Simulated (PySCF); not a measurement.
How methods differ on the ionisation energy of No⁶³⁺

No⁶³⁺ [Kr] 4d3 (4F) → No⁶⁴⁺ [Kr] 4d2 (3F), as a difference of total energies. All numbers are calculated (PySCF 2.14, no relativity, point nucleus, in an uncontracted even-tempered set (17 s from 10 bohr⁻², ratio 2.5; 11 p from 13 bohr⁻², ratio 2.5; 8 d from 13 bohr⁻², ratio 2.5; 4 f from 55 bohr⁻², ratio 2.7; 3 g from 83 bohr⁻², ratio 2.7)). Correlated levels: outer shells: [Ar] 3d10 frozen; virtual orbitals above 40 to 60 times the deepest correlated orbital energy dropped. The calculations carry no spin-orbit coupling.

```
                method  ionisation energy (eV)
                   UHF                  4234.3
                   LDA                  4236.2
                   PBE                  4236.2
                  PBE0                  4236.2
                r2SCAN                  4236.4
                 B97-3                  4236.5
                   M06                  4236.5
    MP2 (outer shells)                  4233.6
SCS-MP2 (outer shells)                  4233.4
```

Spin-orbit coupling is strong in these open shells (close to jj coupling). The scalar numbers leave it out and a first-order estimate fails, so it can dominate the gap to the real levels.

The gap to the reference is mostly relativistic.

For comparison: 4320 ± 19 eV (theoretical estimate listed by NIST; NIST Atomic Spectra Database, ionization energies).
